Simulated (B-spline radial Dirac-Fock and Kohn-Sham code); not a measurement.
# Photoemission from Sg⁵⁺ at 2560 eV, detector at θ = 45°, φ = 0°

System: the Sg⁵⁺ ion, configuration 1s2 2s2 2p6 3s2 3p6 3d10 4s2 4p6 4d10 4f14 5s2 5p6 5d10 5f14 6s2 6p6 6d1 (predicted ground configuration). These are calculated numbers from a B-spline atomic structure program; the model is Dirac-Hartree-Slater photoionisation with a Latter tail; cross sections with all multipoles, angular parameters from the dipole term and its interference with E2. Thresholds are orbital energies of the model. For linearly polarised light dσ/dΩ = σ/(4π) [1 + β P₂(cos θ) + (δ + γ cos²θ) sin θ cos φ], with θ from the polarisation vector and φ the angle between the beam and the projection of the electron momentum on the plane normal to the polarisation. The dipole factor is 1 + βP₂ and the non-dipole term is the rest of the bracket. Open shells are filled statistically over j.

The run's input, task.json:

```json
{"items": [{
  "Z": 106,
  "q": 5,
  "cfg": [[1, 0, 2], [2, 0, 2], [2, 1, 6], [3, 0, 2], [3, 1, 6], [3, 2, 10], [4, 0, 2], [4, 1, 6], [4, 2, 10], [4, 3, 14], [5, 0, 2], [5, 1, 6], [5, 2, 10], [5, 3, 14], [6, 0, 2], [6, 1, 6], [6, 2, 1]],
  "A": 269,
  "rrms": 5.9666,
  "do": "xps",
  "hv": [59.8, 80, 105.0, 111.0, 150, 199.0, 200, 298.0, 300, 310.0, 347.0, 441.0, 522.0, 532.0, 600, 607.0, 674.0, 744.0, 914.0, 1340.0, 1486.9, 1830.0, 2000, 2560.0, 4000, 5600.0, 5960.0, 8820.0, 9970.0, 12400.0]
}]}
```

Command: `python xray2_run.py task.json out`

```tsv
subshell	threshold (eV)	σ (kb)	β	γ	δ	dipole factor	non-dipole term	dσ/dΩ (kb/sr)
4s	2472.2	13.2	0.80	1.06	0.028	1.200	+0.393	1.67
4p1/2	2261.4	9.81	0.11	0.26	0.277	1.028	+0.289	1.03
4p3/2	1722.8	64.3	0.78	0.44	0.066	1.196	+0.201	7.15
4d3/2	1389.2	93.7	0.68	0.13	0.032	1.171	+0.068	9.24
4d5/2	1296.8	138	1.08	0.08	0.018	1.270	+0.040	14.4
4f5/2	856.3	145	0.98	0.06	0.069	1.246	+0.070	15.2
4f7/2	829.6	181	1.00	0.08	0.072	1.250	+0.079	19.1
5s	649.2	5.44	1.18	0.92	0.003	1.295	+0.327	0.702
5p1/2	557.6	4.76	1.28	0.94	-0.031	1.320	+0.311	0.618
5p3/2	409.7	20.0	1.23	0.32	-0.007	1.309	+0.107	2.25
5d3/2	274.7	22.5	1.09	0.01	0.000	1.272	+0.004	2.28
5d5/2	253.0	32.0	1.37	-0.03	0.003	1.343	-0.008	3.40
5f5/2	97.57	19.0	1.14	0.17	0.068	1.284	+0.109	2.11
5f7/2	93.55	23.4	1.13	0.19	0.069	1.283	+0.118	2.61
6s	153.8	1.33	1.24	0.84	0.001	1.311	+0.297	0.170
6p1/2	123.1	1.05	1.39	0.81	-0.037	1.348	+0.262	0.135
6p3/2	95.07	3.70	1.30	0.27	-0.012	1.324	+0.088	0.415
6d3/2	59.08	0.274	1.14	0.00	0.000	1.286	0.000	0.0280
6d5/2	56.48	0.381	1.41	-0.03	0.003	1.352	-0.009	0.0408
```
